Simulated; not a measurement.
A set of 12 reactions (redistribution), with CCSD(T)/CBS values in kJ/mol:

```tsv
reaction	ΔE
`C=C[SiH2]O[SiH](F)F` + `F[SiH3]` → `F[SiH2]O[SiH](F)F` + `C=C[SiH3]`	-15.5
`F[SiH2]S[SiH](F)F` + `F[CH2][AlH2]` → `FC[SiH](F)F` + `F[SiH2][S][AlH2]`	-70.5
`C[BH][AlH][AlH2]` + `C[SiH2]N` → `[NH2][AlH][AlH2]` + `CB[SiH2]C`	-60.0
`F[SiH2]O[SiH2]Cl` + `O[SiH](Cl)CCl` → `Cl[SiH2]O[SiH2]Cl` + `O[SiH](Cl)CF`	91.7
`O[Si](O)(Cl)C[SiH2]Cl` + `C[SiH2]O` → `O[Si](O)(O)Cl` + `C[SiH2]C[SiH2]Cl`	-6.1
`[NH2][AlH][OH]` + `[CH3][In]([F])[SiH3]` → `[NH2][AlH][SiH3]` + `[CH3][In]([OH])[F]`	134.8
`C[SiH2]BCCl` + `O[SiH2]O` → `B[SiH2]C` + `O[SiH](O)CCl`	18.9
`C=C(F)[SiH2][SeH]` + `[NH2][Al]([OH])[F]` → `[OH][Al]([F])[SeH]` + `C=C(F)[SiH2]N`	-17.1
`N[CH2][Al]([OH])[OH]` + `C#CN[SiH3]` → `C#[C][Al]([OH])[OH]` + `NCN[SiH3]`	-84.5
`[F][GaH][ZnH]` + `CC(F)[SiH3]` → `C[CH](F)[ZnH]` + `[F][GaH][SiH3]`	47.8
`O[SiH2]C[SiH](O)F` + `O[SiH2]N[SiH](O)Cl` → `O[Si@H](F)N[Si@H](O)Cl` + `O[SiH2]C[SiH2]O`	-8.0
`[F][Ti]([F])([Cl])[SeH]` + `BBO` → `[OH][Ti]([F])([F])[SeH]` + `BBCl`	52.2
```

Gas-phase electronic energies from the program, PBE0-D4/def2-TZVP geometries. CBS: MP2 limit from def2 TZ/QZ plus the TZ coupled-cluster correction, frozen cores. This one scheme is used for every species. Functionals use def2-TZVPP. B3LYP here is the variant with VWN-RPA as its local correlation; programs differ in this. def2 core potentials past Kr. For Ga, In, Se, Ti outer-core shells are correlated without core-valence functions, which leaves a few kJ/mol of doubt a bond. Scalar relativity is left out up to krypton. One conformer a species, not always the lowest. Close contacts that the SMILES don't draw, and that count in the energies: Cl···B 2.17 Å in `C[SiH2]BCCl`.

Question: Give the mean, mean absolute and largest difference (level minus CCSD(T)/CBS, kJ/mol) for: r2SCAN-D4, PBE0-D4, ωB97X-V, B2PLYP, PBE, PBE0, B3LYP, HF/def2-TZVPP, CCSD/def2-TZVPP, CCSD(T)/def2-TZVPP, HF/def2-QZVPP, SCS-MP2/def2-QZVPP, MP2/CBS(def2), CCSD/CBS(def2). (Best estimate.)

Answer: Computed: 
```tsv
level	mean	mean absolute	largest
r2SCAN-D4	0.5	3.4	11.3
PBE0-D4	1.1	3.9	17.9
ωB97X-V	-0.6	3.1	-11.0
B2PLYP	0.4	2.4	6.0
PBE	0.2	6.7	22.8
PBE0	0.2	4.4	17.8
B3LYP	0.1	4.1	13.3
HF/def2-TZVPP	-3.1	9.6	-27.2
CCSD/def2-TZVPP	-1.5	2.4	5.1
CCSD(T)/def2-TZVPP	-0.9	1.4	-3.0
HF/def2-QZVPP	-2.7	9.2	-27.6
SCS-MP2/def2-QZVPP	0.5	1.5	5.4
MP2/CBS(def2)	2.1	2.7	7.8
CCSD/CBS(def2)	-0.6	1.9	-5.9
```

The largest T1 diagnostic in the set is 0.024, for `[F][Ti]([F])([Cl])[SeH]` (customary mark 0.02).

CCSD(T)/CBS is a level of theory with its own doubt, and the functionals carry their triple-zeta basis error, so these figures describe this set and don't rank the functionals.

Wall times of runs on species here (5 to 14 atoms): PBE0-D4/def2-TZVPP single point (48 runs), 0.55 to 12 s each on 2 to 4 threads, plus one NVIDIA H100 GPU for 7 of the runs; wB97X-V/def2-TZVPP single point (48 runs), 2 to 16 s each on 2 to 4 threads, plus one NVIDIA H100 GPU for 7 of the runs; PBE0-D4/def2-TZVP relaxation (48 runs), 2.8 s to 2.4 min each on 2 to 4 threads, plus one NVIDIA H100 GPU for 8 of the runs; PBE0-D4/def2-TZVP vibrational analysis (30 runs), 7.5 s to 5.3 min each on 2 to 4 threads. They ran on various AMD EPYC, Arm Neoverse and Intel Xeon processors (where recorded). Some hosts and some GPUs were shared, so the times are rough. The program was a development build.
